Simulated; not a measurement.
A set of 12 reactions (group exchange), with CCSD(T)/CBS values in kJ/mol:

| reaction | ΔE |
| --- | --- |
| `[SeH][SiH2][TeH]` + `COC(N)O` → `N[SiH2][TeH]` + `COC(O)[SeH]` | 33.4 |
| `O/C=C(/Cl)[SeH]` + CH₄ → `C/C(Cl)=C\O` + H₂Se | -14.5 |
| `O[SiH](F)O[SiH2]Cl` + `CBN` → `CB(N)[SiH2]Cl` + `O[SiH](O)F` | 135.8 |
| `CB(C)[SiH3]` + `[SnH4]` → `C[B]([SiH3])[SnH3]` + CH₄ | -4.9 |
| `[CH3][In]([NH2])[SiH2][TeH]` + `COC` → `C[O][In]([CH3])[NH2]` + `C[SiH2][TeH]` | -74.8 |
| `[CH3][SnH]([CH3])[SiH3]` + `C/C=C/O` → `C/C=C(\O)[SiH3]` + `[CH3][SnH2][CH3]` | 36.3 |
| `C[SiH](N)CS` + `[AlH3]` → `C[SiH](N)[CH2][AlH2]` + H₂S | -67.1 |
| `N=CNBCl` + `[NH2][GaH2]` → `N=[CH][GaH][NH2]` + `NBCl` | -20.6 |
| `[Cl][Zr]([Cl])([Cl])[Cl]` + `C=C=C(C)C` → `[CH3][Zr]([Cl])([Cl])[Cl]` + `C=C=C(C)Cl` | 222.2 |
| `N=C(O)[SiH](N)O` + `F[SiH3]` → `N[SiH](O)[SiH2]F` + `N=CO` | 21.2 |
| `C[Te]C` + `FC(F)F` → `C[Te]C(F)(F)F` + CH₄ | 15.1 |
| `CB(F)F` + `FC(F)(F)F` → `FB(F)C(F)(F)F` + `CF` | 110.2 |

Program: an electronic-structure code. Geometries: PBE0-D4/def2-TZVP. ΔE: electronic, gas phase. CCSD(T)/CBS adds triple-zeta CCSD(T) − MP2 to the extrapolated MP2 energy (def2 sets, frozen cores). This one scheme is used for every species. Double bonds are as drawn, so ΔE can hold a change between cis and trans. Functionals use def2-TZVPP. B3LYP here is the variant with VWN-RPA as its local correlation; programs differ in this. Elements past krypton have def2 core potentials. For Ga, In, Se, Sn, Te, Zr outer-core shells are correlated without core-valence functions, which leaves a few kJ/mol of doubt a bond. Scalar relativity is left out up to krypton. Each species was taken in one conformer, which may not be the lowest.

Problem. Give the mean, mean absolute and largest difference (level minus CCSD(T)/CBS, kJ/mol) for: PBE-D4, ωB97X-V, B2PLYP, PBE, PBE0, B3LYP, MP2/def2-TZVPP, SCS-MP2/def2-TZVPP, CCSD/def2-TZVPP, CCSD(T)/def2-TZVPP, MP2/def2-QZVPP, SCS-MP2/def2-QZVPP, HF/CBS(def2), CCSD/CBS(def2). (Best estimate.)

Solution. Computed: 
```csv
level,mean,mean absolute,largest
PBE-D4,-1.5,9.4,-22.6
ωB97X-V,1.4,4.5,12.5
B2PLYP,1.5,3.1,9.2
PBE,-1.7,9.1,-23.5
PBE0,1.8,7.6,15.9
B3LYP,0.3,4.7,11.7
MP2/def2-TZVPP,3.1,4.4,8.0
SCS-MP2/def2-TZVPP,2.6,4.1,7.7
CCSD/def2-TZVPP,2.1,3.1,7.7
CCSD(T)/def2-TZVPP,1.5,2.3,5.8
MP2/def2-QZVPP,2.3,4.0,6.8
SCS-MP2/def2-QZVPP,1.7,4.1,9.0
HF/CBS(def2),8.2,11.0,27.9
CCSD/CBS(def2),0.6,1.4,3.4
```

The largest T1 diagnostic in the set is 0.015, for `[Cl][Zr]([Cl])([Cl])[Cl]` (customary mark 0.02).

CCSD(T)/CBS is a level of theory with its own doubt, and the functionals carry their triple-zeta basis error, so these figures describe this set and don't rank the functionals.

Wall times of runs on species here (3 to 15 atoms): PBE-D4/def2-TZVPP single point (46 runs), 0.2 to 6.5 s each on 2 to 4 threads, plus one NVIDIA H100 GPU for 3 of the runs; wB97X-V/def2-TZVPP single point (46 runs), 0.45 to 15 s each on 2 to 4 threads, plus one NVIDIA H100 GPU for 3 of the runs; MP2/def2-QZVPP single point (34 runs), 3.5 to 49 s each on 2 to 4 threads, plus one NVIDIA H100 GPU for 3 of the runs; PBE0-D4/def2-TZVP vibrational analysis (38 runs), 1.7 s to 5 min each on 2 to 4 threads, plus one NVIDIA H100 GPU for 3 of the runs. They ran on various AMD EPYC, Arm Neoverse and Intel Xeon processors (where recorded). Some hosts and some GPUs were shared with other jobs. The program was a development build.
